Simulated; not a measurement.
Program: an electronic-structure code. Geometries: PBE0-D4/def2-TZVP. ΔE: electronic, gas phase. CCSD(T)/CBS is the MP2 limit (def2-TZVPP, def2-QZVPP) plus CCSD(T) − MP2 in def2-TZVPP, frozen cores. DFT in def2-TZVPP. B3LYP here is the variant with VWN-RPA as its local correlation; programs differ in this. HSE06 is defined as in plane-wave codes. def2 core potentials past Kr. For Mo outer-core shells are correlated without core-valence functions, which leaves a few kJ/mol of doubt a bond. One conformer a species, not always the lowest.

Reaction (redistribution): `C[SiH2]C=N` + `[NH]=[Mo](=[NH])([OH])[Cl]` → `N=C[SiH2]O` + `[CH3][Mo](=[NH])(=[NH])[Cl]`

| level | ΔE (kJ/mol) | difference from CCSD(T)/CBS |
| --- | --- | --- |
| LDA (SPW92) | 1.6 | 15.7 |
| PBE-D4 | 7.5 | 21.6 |
| revPBE-D4 | 8.6 | 22.7 |
| BLYP-D4 | 4.1 | 18.2 |
| r2SCAN-D4 | 1.5 | 15.6 |
| B97M-V | 2.6 | 16.7 |
| PBE0-D4 | -1.4 | 12.7 |
| B3LYP-D4 | -3.1 | 11.0 |
| r2SCANh-D4 | -1.8 | 12.3 |
| r2SCAN0-D4 | -6.5 | 7.6 |
| BHLYP-D4 | -12.6 | 1.5 |
| CAM-B3LYP-D4 | -4.8 | 9.3 |
| ωB97X-V | -2.4 | 11.7 |
| ωB97M-V | -7.2 | 6.9 |
| B2PLYP | -6.0 | 8.1 |
| PBE-QIDH | -9.9 | 4.2 |
| PBE | 8.7 | 22.8 |
| revPBE | 11.6 | 25.7 |
| BLYP | 6.5 | 20.6 |
| r2SCAN | 1.8 | 15.9 |
| PBE0 | -0.3 | 13.8 |
| B3LYP | -1.1 | 13.0 |
| r2SCANh | -1.5 | 12.6 |
| r2SCAN0 | -6.2 | 7.9 |
| HSE06 | -0.4 | 13.7 |
| CAM-B3LYP | -3.7 | 10.4 |
| LC-ωPBE | 2.0 | 16.1 |
| RPA@PBE/def2-TZVPP | -9.0 | 5.1 |
| MP2/def2-SVP | -6.4 | 7.7 |
| CCSD/def2-SVP | -7.3 | 6.8 |
| CCSD(T)/def2-SVP | -3.3 | 10.8 |
| HF/def2-TZVPP | -17.3 | -3.2 |
| MP2/def2-TZVPP | -16.7 | -2.6 |
| SCS-MP2/def2-TZVPP | -15.9 | -1.8 |
| CCSD(T)/def2-TZVPP | -13.1 | 1.0 |
| HF/def2-QZVPP | -17.7 | -3.6 |
| MP2/def2-QZVPP | -17.3 | -3.2 |
| SCS-MP2/def2-QZVPP | -16.3 | -2.2 |
| HF/CBS(def2) | -17.7 | -3.6 |
| CCSD/CBS(def2) | -17.4 | -3.3 |
| CCSD(T)/CBS | -14.1 | 0 |

Largest T1 diagnostic among the species: 0.021, so the coupled-cluster value is less sure than usual.

Leaving LDA and LC-ωPBE aside and taking each functional with its dispersion term where it has one, the values spread over 21.1 kJ/mol, from BHLYP-D4 to revPBE-D4. LDA lies −7.1 kJ/mol from PBE without D4. At CCSD(T), def2-SVP lies +10.8 kJ/mol from the extrapolated value and def2-TZVPP +1.0 kJ/mol.

CCSD(T)/CBS has its own doubt, a few kJ/mol and more with outer-core shells, so smaller differences from it don't rank the levels.

Wall times of runs on species here (8 to 11 atoms): revPBE-D4/def2-TZVPP single point (4 runs), 1.4 to 2.8 s each; LC-wPBE/def2-TZVPP single point (3 runs), 1.8 to 3.6 s each; B3LYP-D4/def2-TZVPP single point (4 runs), 3 to 6 s each; CCSD(T)/def2-SVP single point (4 runs), 3.1 to 9 s each; wB97M-V/def2-TZVPP single point (4 runs), 7 to 16 s each; CCSD(T)/def2-TZVPP single point (4 runs), 79 s to 7.7 min each. They ran on 2 to 4 threads of various Arm Neoverse and Intel Xeon processors. The hosts were shared, so the times are rough. The program was a development build.
